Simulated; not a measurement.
Results of a calculation; reference values are marked as such.
All-electron atom: Ta3+ in [Kr] 4d10 4f14 5s2 5p5.5 5d2.5 (fractional occupations, a model configuration). Level of theory: non-relativistic Kohn-Sham, r2SCAN, spin-polarised, spherical densities, point nucleus; open shells are filled with parallel spins first (spin-orbit coupling, left out, can overturn this in heavy ions); meta-GGA in the generalised Kohn-Sham scheme; relativity is left out, which matters for an element this heavy (a radial shooting solver on a logarithmic mesh with Libxc functionals).

Normalised radial functions P(r) = r R(r), r in bohr:

```
   r/bohr * 5d up, o 5d down, + 6s up (the largest magnitude, 0.833, reaches the edge; | marks zero, & curves that meet)
 0.001966                             &+
 0.002665                             &+
 0.003612                             &+
 0.004856                             & +
 0.006581                             & +
 0.008849                             & +
  0.01199                             & +
  0.01612                             & +
  0.02185                             |&
  0.02938                            +|&
  0.03982                           + | &
  0.05396                         +   |   &
  0.07255                          +  |     &
  0.09832                             +       &
   0.1322                             |   +   &
   0.1792                             |   &+
   0.2409                          &  |+
   0.3264                   &   +     |
   0.4389                 &    +      |
   0.5948                         &   |+
   0.8061                             |         *&
    1.084                             |          +          *o
    1.469                           + |                          &
    1.975            +                |                      &
    2.676      +                      |             &
    3.598            +                |     &
    4.877                      +      |*o
    6.557                            +&
    8.886                             &
```

5d up: eigenvalue -31.642 eV, 2 radial nodes at r = 0.218, 0.650 bohr, <r> = 1.77 bohr, 90 % of the charge inside 2.66 bohr. 5d down (empty): eigenvalue -28.270 eV, 2 radial nodes at r = 0.217, 0.648 bohr, <r> = 1.76 bohr, 90 % of the charge inside 2.68 bohr. 6s up (empty): eigenvalue -25.007 eV, 5 radial nodes at r = 0.0264, 0.0993, 0.251, 0.573, 1.41 bohr, <r> = 2.84 bohr, 90 % of the charge inside 4.04 bohr.

Cost: the calculation behind this took 0.3 s of wall time on one thread (processor not recorded).
